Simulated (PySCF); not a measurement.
PySCF job for 6H-1,3-oxazine (C4H5NO), SMILES C1=CN=COC1, r2SCAN/def2-TZVP. Coordinates come from a B3LYP-D3(BJ)/def2-SVP optimisation. A frequency run showed that this geometry is not a minimum. The values are those of a single conformer.

```python
import numpy as np
from pyscf import gto, scf, dft, lo
from pyscf.data import radii
from pyscf.prop.polarizability import rks as pol

mol = gto.M(
    atom='''
    C    -1.03781242    0.90030572   -0.00000000
    C    -1.33768191   -0.40591099    0.00000000
    N    -0.35930992   -1.41741785    0.00000000
    C     0.85159307   -1.02404415    0.00000000
    O     1.31589297    0.23670621   -0.00000000
    C     0.39547321    1.34947110   -0.00000000
    H    -1.81493770    1.66865692   -0.00000000
    H    -2.37334249   -0.75644484    0.00000000
    H     1.68500267   -1.73744485    0.00000000
    H     0.63093574    1.96728900   -0.88698423
    H     0.63093574    1.96728900    0.88698423
    ''',
    basis='def2-TZVP',
    charge=0,
    spin=0,
    symmetry=True,
    max_memory=1600,
    verbose=4,
)
mf = dft.RKS(mol, xc='r2scan').density_fit(auxbasis='def2-universal-jkfit')
mf.grids.level = 4
mf.conv_tol = 1e-10
mf.max_cycle = 100
mf.kernel()
mf.analyze()

# [left out here: the lines that compute and print the populations, bond orders and multipoles]
```

Program output:

```
PySCF version 2.14.0

[INPUT] verbose = 4
[INPUT] num. atoms = 11
[INPUT] num. electrons = 44
[INPUT] charge = 0
[INPUT] spin (= nelec alpha-beta = 2S) = 0
[INPUT] symmetry True subgroup None
[INPUT] Mole.unit = angstrom
[INPUT] Symbol           X                Y                Z      unit          X                Y                Z       unit  Magmom
[INPUT]  1 C     -1.037812420000   0.900305720000   0.000000000000 AA   -1.961181242472   1.701331239179   0.000000000000 Bohr   0.0
[INPUT]  2 C     -1.337681910000  -0.405910990000   0.000000000000 AA   -2.527852451685  -0.767060602051   0.000000000000 Bohr   0.0
[INPUT]  3 N     -0.359309920000  -1.417417850000   0.000000000000 AA   -0.678997342639  -2.678531540570   0.000000000000 Bohr   0.0
[INPUT]  4 C      0.851593070000  -1.024044150000   0.000000000000 AA    1.609277671878  -1.935162982963   0.000000000000 Bohr   0.0
[INPUT]  5 O      1.315892970000   0.236706210000   0.000000000000 AA    2.486677322541   0.447309908884   0.000000000000 Bohr   0.0
[INPUT]  6 C      0.395473210000   1.349471100000   0.000000000000 AA    0.747336056503   2.550130792016   0.000000000000 Bohr   0.0
[INPUT]  7 H     -1.814937700000   1.668656920000   0.000000000000 AA   -3.429735186148   3.153304574660   0.000000000000 Bohr   0.0
[INPUT]  8 H     -2.373342490000  -0.756444840000   0.000000000000 AA   -4.484967305893  -1.429473575940   0.000000000000 Bohr   0.0
[INPUT]  9 H      1.685002670000  -1.737444850000   0.000000000000 AA    3.184193565461  -3.283294923036   0.000000000000 Bohr   0.0
[INPUT] 10 H      0.630935740000   1.967289000000  -0.886984230000 AA    1.192295750800   3.717637417869  -1.676157271508 Bohr   0.0
[INPUT] 11 H      0.630935740000   1.967289000000   0.886984230000 AA    1.192295750800   3.717637417869   1.676157271508 Bohr   0.0

nuclear repulsion = 225.06513974612
point group symmetry = Cs
symmetry origin: [-8.58966373e-10  1.71793277e-09  0.00000000e+00]
[...]
MO #196 (A" #65), energy= 5.44513281004856 occ= 0
MO #197 (A' #132), energy= 5.60230653317454 occ= 0
MO #198 (A' #133), energy= 5.70410129662153 occ= 0
MO #199 (A' #134), energy= 5.78994667629103 occ= 0
MO #200 (A" #66), energy= 5.86381234748833 occ= 0
MO #201 (A' #135), energy= 5.89293702083441 occ= 0
MO #202 (A' #136), energy= 6.05371250580853 occ= 0
MO #203 (A" #67), energy= 6.05896604360021 occ= 0
MO #204 (A' #137), energy= 6.38013944881465 occ= 0
MO #205 (A' #138), energy= 6.62975715881334 occ= 0
MO #206 (A" #68), energy= 6.67324854305996 occ= 0
MO #207 (A' #139), energy= 6.84279694563496 occ= 0
MO #208 (A" #69), energy= 6.96661668384746 occ= 0
MO #209 (A' #140), energy= 7.28387658311993 occ= 0
MO #210 (A' #141), energy= 7.37705817727675 occ= 0
MO #211 (A' #142), energy= 22.2537399051289 occ= 0
MO #212 (A' #143), energy= 22.3857852389055 occ= 0
MO #213 (A' #144), energy= 22.7965605792081 occ= 0
MO #214 (A' #145), energy= 22.9029180184798 occ= 0
MO #215 (A' #146), energy= 32.3623505223279 occ= 0
MO #216 (A' #147), energy= 44.1044549870397 occ= 0
 ** Mulliken pop on meta-lowdin orthogonal AOs  **
 ** Mulliken pop  **
pop of  0 C 1s            1.99991
pop of  0 C 2s            1.00331
pop of  0 C 3s            0.00357
pop of  0 C 4s            0.00040
pop of  0 C 5s            0.00008
pop of  0 C 2px           1.02198
pop of  0 C 2py           1.07958
pop of  0 C 2pz           1.04878
pop of  0 C 3px           0.00414
pop of  0 C 3py           0.00426
pop of  0 C 3pz           0.00546
pop of  0 C 4px           0.00050
pop of  0 C 4py           0.00100
pop of  0 C 4pz           0.00020
pop of  0 C 3dxy          0.00069
pop of  0 C 3dyz          0.00092
pop of  0 C 3dz^2         0.00196
pop of  0 C 3dxz          0.00035
pop of  0 C 3dx2-y2       0.00175
pop of  0 C 4dxy          0.00064
pop of  0 C 4dyz          0.00009
pop of  0 C 4dz^2         0.00009
pop of  0 C 4dxz          0.00017
pop of  0 C 4dx2-y2       0.00028
pop of  0 C 4f-3          0.00063
pop of  0 C 4f-2          0.00004
pop of  0 C 4f-1          0.00060
pop of  0 C 4f+0          0.00031
pop of  0 C 4f+1          0.00046
pop of  0 C 4f+2          0.00002
pop of  0 C 4f+3          0.00060
pop of  1 C 1s            1.99991
pop of  1 C 2s            0.98176
pop of  1 C 3s            0.00467
pop of  1 C 4s            0.00086
pop of  1 C 5s            0.00015
pop of  1 C 2px           1.03368
pop of  1 C 2py           0.97757
pop of  1 C 2pz           0.99808
pop of  1 C 3px           0.00460
pop of  1 C 3py           0.00959
pop of  1 C 3pz           0.00161
pop of  1 C 4px           0.00081
pop of  1 C 4py           0.00068
pop of  1 C 4pz           0.00018
pop of  1 C 3dxy          0.00152
pop of  1 C 3dyz          0.00191
pop of  1 C 3dz^2         0.00186
pop of  1 C 3dxz          0.00120
pop of  1 C 3dx2-y2       0.00289
pop of  1 C 4dxy          0.00050
pop of  1 C 4dyz          0.00003
pop of  1 C 4dz^2         0.00011
pop of  1 C 4dxz          0.00005
pop of  1 C 4dx2-y2       0.00053
pop of  1 C 4f-3          0.00073
pop of  1 C 4f-2          0.00001
pop of  1 C 4f-1          0.00052
pop of  1 C 4f+0          0.00035
pop of  1 C 4f+1          0.00063
pop of  1 C 4f+2          0.00000
pop of  1 C 4f+3          0.00042
pop of  2 N 1s            1.99992
pop of  2 N 2s            1.39247
pop of  2 N 3s            0.00987
pop of  2 N 4s            0.00048
pop of  2 N 5s            0.00004
pop of  2 N 2px           1.13217
pop of  2 N 2py           1.52518
pop of  2 N 2pz           1.22965
pop of  2 N 3px           0.00580
pop of  2 N 3py           0.00902
pop of  2 N 3pz           0.00327
pop of  2 N 4px           0.00030
pop of  2 N 4py           0.00046
pop of  2 N 4pz           0.00009
pop of  2 N 3dxy          0.00339
pop of  2 N 3dyz          0.00203
pop of  2 N 3dz^2         0.00351
pop of  2 N 3dxz          0.00091
pop of  2 N 3dx2-y2       0.00223
pop of  2 N 4dxy          0.00023
pop of  2 N 4dyz          0.00005
pop of  2 N 4dz^2         0.00028
pop of  2 N 4dxz          0.00008
pop of  2 N 4dx2-y2       0.00016
pop of  2 N 4f-3          0.00054
pop of  2 N 4f-2          0.00001
pop of  2 N 4f-1          0.00021
pop of  2 N 4f+0          0.00019
pop of  2 N 4f+1          0.00027
pop of  2 N 4f+2          0.00010
pop of  2 N 4f+3          0.00046
pop of  3 C 1s            1.99991
pop of  3 C 2s            0.94937
pop of  3 C 3s            0.00676
pop of  3 C 4s            0.00149
pop of  3 C 5s            0.00025
pop of  3 C 2px           1.00658
pop of  3 C 2py           0.85710
pop of  3 C 2pz           0.89854
pop of  3 C 3px           0.01161
pop of  3 C 3py           0.01189
pop of  3 C 3pz           0.00129
pop of  3 C 4px           0.00135
pop of  3 C 4py           0.00063
pop of  3 C 4pz           0.00016
pop of  3 C 3dxy          0.00336
pop of  3 C 3dyz          0.00401
pop of  3 C 3dz^2         0.00178
pop of  3 C 3dxz          0.00279
pop of  3 C 3dx2-y2       0.00406
pop of  3 C 4dxy          0.00093
pop of  3 C 4dyz          0.00014
pop of  3 C 4dz^2         0.00012
pop of  3 C 4dxz          0.00003
pop of  3 C 4dx2-y2       0.00014
pop of  3 C 4f-3          0.00083
pop of  3 C 4f-2          0.00005
pop of  3 C 4f-1          0.00058
pop of  3 C 4f+0          0.00050
pop of  3 C 4f+1          0.00092
pop of  3 C 4f+2          0.00004
pop of  3 C 4f+3          0.00058
pop of  4 O 1s            1.99995
pop of  4 O 2s            1.60765
pop of  4 O 3s            0.00478
pop of  4 O 4s            0.00061
pop of  4 O 5s            0.00004
pop of  4 O 2px           1.66160
pop of  4 O 2py           1.26608
pop of  4 O 2pz           1.76066
pop of  4 O 3px           0.00407
pop of  4 O 3py           0.00589
pop of  4 O 3pz           0.00358
pop of  4 O 4px           0.00033
pop of  4 O 4py           0.00028
pop of  4 O 4pz           0.00053
pop of  4 O 3dxy          0.00325
pop of  4 O 3dyz          0.00054
pop of  4 O 3dz^2         0.00239
pop of  4 O 3dxz          0.00161
pop of  4 O 3dx2-y2       0.00158
pop of  4 O 4dxy          0.00019
pop of  4 O 4dyz          0.00007
pop of  4 O 4dz^2         0.00025
pop of  4 O 4dxz          0.00010
pop of  4 O 4dx2-y2       0.00008
pop of  4 O 4f-3          0.00017
pop of  4 O 4f-2          0.00000
pop of  4 O 4f-1          0.00021
pop of  4 O 4f+0          0.00014
pop of  4 O 4f+1          0.00011
pop of  4 O 4f+2          0.00007
pop of  4 O 4f+3          0.00034
pop of  5 C 1s            1.99991
pop of  5 C 2s            1.01076
pop of  5 C 3s            0.00357
pop of  5 C 4s            0.00090
pop of  5 C 5s            0.00007
pop of  5 C 2px           0.92179
pop of  5 C 2py           0.89471
pop of  5 C 2pz           1.13796
pop of  5 C 3px           0.00607
pop of  5 C 3py           0.00458
pop of  5 C 3pz           0.00367
pop of  5 C 4px           0.00036
pop of  5 C 4py           0.00052
pop of  5 C 4pz           0.00056
pop of  5 C 3dxy          0.00156
pop of  5 C 3dyz          0.00287
pop of  5 C 3dz^2         0.00165
pop of  5 C 3dxz          0.00103
pop of  5 C 3dx2-y2       0.00196
pop of  5 C 4dxy          0.00037
pop of  5 C 4dyz          0.00008
pop of  5 C 4dz^2         0.00016
pop of  5 C 4dxz          0.00012
pop of  5 C 4dx2-y2       0.00037
pop of  5 C 4f-3          0.00023
pop of  5 C 4f-2          0.00003
pop of  5 C 4f-1          0.00116
pop of  5 C 4f+0          0.00004
pop of  5 C 4f+1          0.00018
pop of  5 C 4f+2          0.00012
pop of  5 C 4f+3          0.00046
pop of  6 H 1s            0.86289
pop of  6 H 2s            0.00528
pop of  6 H 3s            0.00250
pop of  6 H 2px           0.00048
pop of  6 H 2py           0.00033
pop of  6 H 2pz           0.00039
pop of  7 H 1s            0.86253
pop of  7 H 2s            0.00610
pop of  7 H 3s            0.00275
pop of  7 H 2px           0.00074
pop of  7 H 2py           0.00023
pop of  7 H 2pz           0.00024
pop of  8 H 1s            0.85342
pop of  8 H 2s            0.00783
pop of  8 H 3s            0.00330
pop of  8 H 2px           0.00063
pop of  8 H 2py           0.00078
pop of  8 H 2pz           0.00016
pop of  9 H 1s            0.87244
pop of  9 H 2s            0.00535
pop of  9 H 3s            0.00269
pop of  9 H 2px           0.00023
pop of  9 H 2py           0.00029
pop of  9 H 2pz           0.00058
pop of  10 H 1s           0.87244
pop of  10 H 2s           0.00535
pop of  10 H 3s           0.00269
pop of  10 H 2px          0.00023
pop of  10 H 2py          0.00029
pop of  10 H 2pz          0.00058
 [note: PySCF takes these on meta-Lowdin orbitals]
 ** Mulliken atomic charges  **
charge of    0C =     -0.18278
charge of    1C =     -0.02741
charge of    2N =     -0.32337
charge of    3C =      0.23222
charge of    4O =     -0.32714
charge of    5C =      0.00222
charge of    6H =      0.12813
charge of    7H =      0.12740
charge of    8H =      0.13389
charge of    9H =      0.11842
charge of   10H =      0.11842
Dipole moment(X, Y, Z, Debye):  0.15278,  2.11411,  0.00000
Mulliken charges [-0.1836 -0.0375 -0.3054  0.1603 -0.2526  0.0648  0.1188  0.118   0.1292
  0.094   0.094 ] spin [0. 0. 0. 0. 0. 0. 0. 0. 0. 0. 0.]
lowdin charges [-0.1898 -0.2257  0.0732 -0.3278  0.2448 -0.2513  0.1448  0.1388  0.1357
  0.1287  0.1287] spin [0. 0. 0. 0. 0. 0. 0. 0. 0. 0. 0.]
meta_lowdin charges [-0.1828 -0.0274 -0.3234  0.2322 -0.3271  0.0022  0.1281  0.1274  0.1339
  0.1184  0.1184] spin [0. 0. 0. 0. 0. 0. 0. 0. 0. 0. 0.]
IAO charges [-0.2158 -0.0422 -0.3593  0.2289 -0.3338 -0.057   0.159   0.1582  0.166
  0.148   0.148 ] spin [0. 0. 0. 0. 0. 0. 0. 0. 0. 0. 0.]
bond order C1-C2: Mayer 1.854, Wiberg (Lowdin) 1.993
bond order C1-N3: Mayer 0.017, Wiberg (Lowdin) 0.186
bond order C2-N3: Mayer 1.085, Wiberg (Lowdin) 1.437
bond order C1-C4: Mayer 0.080, Wiberg (Lowdin) 0.118
bond order C2-C4: Mayer 0.018, Wiberg (Lowdin) 0.303
bond order N3-C4: Mayer 1.820, Wiberg (Lowdin) 2.201
bond order C1-O5: Mayer 0.024, Wiberg (Lowdin) 0.111
bond order N3-O5: Mayer 0.061, Wiberg (Lowdin) 0.189
bond order C4-O5: Mayer 1.147, Wiberg (Lowdin) 1.726
bond order C1-C6: Mayer 0.988, Wiberg (Lowdin) 1.244
bond order C2-C6: Mayer 0.032, Wiberg (Lowdin) 0.229
bond order C4-C6: Mayer 0.035, Wiberg (Lowdin) 0.181
bond order O5-C6: Mayer 0.904, Wiberg (Lowdin) 1.349
bond order C1-H7: Mayer 0.947, Wiberg (Lowdin) 0.832
bond order C2-H7: Mayer 0.008, Wiberg (Lowdin) 0.113
bond order C1-H8: Mayer -0.014, Wiberg (Lowdin) 0.113
bond order C2-H8: Mayer 0.977, Wiberg (Lowdin) 0.846
bond order C4-H9: Mayer 0.955, Wiberg (Lowdin) 0.865
bond order C6-H10: Mayer 0.956, Wiberg (Lowdin) 0.871
bond order C6-H11: Mayer 0.956, Wiberg (Lowdin) 0.871
dipole / D [0.1528 2.1141 0.    ] traceless quadrupole (Buckingham) / D A [[ 2.2002 -4.277   0.    ]
 [-4.277  -0.2186 -0.    ]
 [ 0.     -0.     -1.9816]]
ESP charges [-0.6242  0.3893 -0.7422  0.6758 -0.5513  0.6751  0.1714  0.063   0.0264
 -0.0416 -0.0416]
Isotropic polarizability 54.6805103454
Polarizability anisotropy 28.0489501199
```

The calculation finished and met its thresholds.
